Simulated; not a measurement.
Results of a calculation; reference values are marked as such.
Neutral roentgenium, 111 electrons, occupied as [Rn] 5f14 6d10 7s1 (a chosen configuration; the ground configuration is not known).

Code: a radial shooting solver on a logarithmic mesh with Libxc functionals. Model: scalar-relativistic Kohn-Sham, r2SCAN, spin-polarised, spherical densities, finite nucleus; open shells are filled with parallel spins first (spin-orbit coupling, left out, can overturn this in heavy ions); meta-GGA in the generalised Kohn-Sham scheme; Fermi nuclear charge, rms radius 6.05 fm (estimated from 0.836 A^(1/3) + 0.57 fm); hard spherical wall at 3 bohr.

Energy parts (eV):
total: -1245870.55
kinetic: 1636243.27
electron-nucleus: -3311488.64
Hartree: 447655.29
exchange-correlation: -18280.46

Orbitals (lengths in bohr, moments of r in powers of bohr; r(90%) holds 90 % of the orbital's charge):
orbital,occ.,eigenvalue (eV),r(90%),<1/r>
1s up,1,-187647.0,0.0190,182.8
1s down,1,-187647.0,0.0190,182.8
2s up,1,-38050.31,0.0663,43.18
2s down,1,-38050.30,0.0663,43.18
2p up,3,-28769.53,0.0692,30.99
2p down,3,-28769.52,0.0692,30.99
3s up,1,-10170.38,0.161,15.42
3s down,1,-10170.36,0.161,15.42
3p up,3,-7685.821,0.178,12.13
3p down,3,-7685.798,0.178,12.13
3d up,5,-6143.062,0.169,10.92
3d down,5,-6143.039,0.169,10.92
4s up,1,-2878.603,0.333,6.737
4s down,1,-2878.555,0.333,6.737
4p up,3,-2073.034,0.376,5.512
4p down,3,-2072.981,0.376,5.512
4d up,5,-1483.368,0.397,4.928
4d down,5,-1483.312,0.397,4.928
4f up,7,-932.4513,0.390,4.564
4f down,7,-932.4019,0.390,4.564
5s up,1,-720.5287,0.651,3.167
5s down,1,-720.4727,0.651,3.166
5p up,3,-455.5289,0.755,2.603
5p down,3,-455.4653,0.755,2.604
5d up,5,-241.7340,0.869,2.223
5d down,5,-241.6329,0.869,2.224
5f up,7,-45.4928,1.11,1.771
5f down,7,-45.3704,1.11,1.771
6s up,1,-109.6895,1.36,1.422
6s down,1,-109.5967,1.36,1.421
6p up,3,-41.1829,1.75,1.072
6p down,3,-41.0205,1.74,1.075
6d up,5,9.8233,2.21,0.7882
6d down,5,10.4937,2.20,0.7951
6f up,0,51.7297,2.45,0.6516
6f down,0,52.6861,2.45,0.6531
7s up,1,13.4552,2.42,0.7002
7s down,0,14.9383,2.42,0.7032
7p up,0,40.2861,2.52,0.7138
7p down,0,41.6240,2.52,0.7092
7d up,0,78.7787,2.57,0.7878
7d down,0,79.2500,2.58,0.7780

The highest occupied level is 7s up at 13.455 eV. The spin density at the nucleus is 3423 e/bohr^3 (1s 14, 2s 5, 3s 3, 4s 1, 5s 5, 6s 22, 7s 3372).

Run time: the run behind this needed 0.33 s (wall time) on one thread (processor not recorded).
